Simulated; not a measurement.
CH₈B₂Si, SMILES `BB[SiH2]C`, relaxed with RKS PBE0-D4/def2-TZVP from a PBE-D4/def2-SVP geometry. The force threshold is 0.005 eV/Å; the program also tests the step.

Total charge 0; spin multiplicity 1.

Start:

```xyz
12

B     1.631    1.256    0.744
B     1.280   -0.284    0.877
Si   -0.017   -0.211   -0.736
C    -1.759   -0.714   -0.175
H     2.470    1.674   -0.040
H     0.897    2.101    1.240
H     1.392   -1.347    1.443
H     0.541   -1.173   -1.758
H    -0.082    1.139   -1.409
H    -1.758   -1.738    0.247
H    -2.461   -0.685   -1.033
H    -2.133   -0.017    0.600
```

```tsv
step	energy (eV)	largest force (eV/Å)	largest move (Å)
1	-10390.4060	0.426	0.000
2	-10390.4453	0.118	0.033
3	-10390.4492	0.118	0.028
4	-10390.4508	0.052	0.016
5	-10390.4511	0.083	0.015
6	-10390.4527	0.041	0.021
7	-10390.4546	0.051	0.057
8	-10390.4561	0.066	0.075
9	-10390.4577	0.081	0.116
10 (rejected)	-10390.4566	0.144	0.089
11	-10390.4598	0.052	0.043
12	-10390.4607	0.067	0.075
13	-10390.4611	0.065	0.047
14	-10390.4615	0.026	0.011
15	-10390.4617	0.052	0.023
16	-10390.4619	0.037	0.019
17	-10390.4621	0.017	0.046
18 (rejected)	-10390.4621	0.043	0.038
19	-10390.4623	0.010	0.018
20	-10390.4624	0.021	0.052
21	-10390.4625	0.020	0.004
22	-10390.4626	0.013	0.007
23	-10390.4626	0.010	0.008
24	-10390.4626	0.006	0.003
25	-10390.4626	0.003	0.003
```

End:

```xyz
12

B     1.892    1.349    0.847
B     1.131   -0.059    0.735
Si   -0.185   -0.204   -0.803
C    -1.851   -0.859   -0.236
H     2.889    1.601    0.226
H     1.415    2.260    1.470
H     1.224   -1.037    1.420
H     0.449   -1.155   -1.767
H    -0.381    1.082   -1.532
H    -1.738   -1.831    0.249
H    -2.528   -0.973   -1.086
H    -2.317   -0.175    0.477
```

Hardware: 2 threads of an Arm Neoverse V1 on a shared host. Wall time 110 s, peak host memory 0.41 GiB.
